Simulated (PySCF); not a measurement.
Highest harmonic wavenumber (cm⁻¹) of eight silicon and germanium compounds: PBE-D3(BJ) beside TPSSh-D3(BJ), computed with PySCF for isolated molecules in the bases named; differences from unrounded values. The eight are the first of their class met in an unordered collection, after screening for sound electronic states; none was chosen by its value. Each level has its own optimised geometry.

```csv
molecule,basis,TPSSh-D3(BJ)
"C3H7NSi, SMILES C1=CCN1[SiH3]",def2-SVP,3279
"germylmethylgermane (CH8Ge2), SMILES [CH2]([GeH3])[GeH3]",def2-SVP,3121
"CH₇NOSi₃, SMILES O[Si@H]1N=C([SiH3])[SiH2]1",def2-SVP,3827
"H7NO2Si2, SMILES O[Si](N)([SiH3])O",def2-SVP,3804
"C₃H₆N₂Si, SMILES N#CC/C=N/[SiH3]",def2-SVP,3120
"C2H4FNSi, SMILES F[C@@H]1N=C[SiH2]1",def2-SVP,3136
"C2H10O2Si2, SMILES CO[Si@@](C)(O)[SiH3]",def2-SVP,3818
"C4H12Si2, SMILES C1C[SiH2][SiH2]CC1",def2-SVP,3073
```

Task: Estimate the PBE-D3(BJ) values and say how PBE-D3(BJ) differs from TPSSh-D3(BJ) over the set. (The exact figures need the calculation; the answer reports its results.)

Result: 
| molecule | PBE-D3(BJ) | difference |
|---|---|---|
| C3H7NSi, SMILES C1=CCN1[SiH3] | 3217 | -62 |
| germylmethylgermane (CH8Ge2), SMILES [CH2]([GeH3])[GeH3] | 3073 | -48 |
| CH₇NOSi₃, SMILES O[Si@H]1N=C([SiH3])[SiH2]1 | 3756 | -71 |
| H7NO2Si2, SMILES O[Si](N)([SiH3])O | 3726 | -78 |
| C₃H₆N₂Si, SMILES N#CC/C=N/[SiH3] | 3047 | -73 |
| C2H4FNSi, SMILES F[C@@H]1N=C[SiH2]1 | 3062 | -74 |
| C2H10O2Si2, SMILES CO[Si@@](C)(O)[SiH3] | 3743 | -75 |
| C4H12Si2, SMILES C1C[SiH2][SiH2]CC1 | 3022 | -51 |
PBE-D3(BJ) lies below TPSSh-D3(BJ) in 8 and above it in 0 of the eight; the mean signed difference is -66 and the largest -78 cm⁻¹.
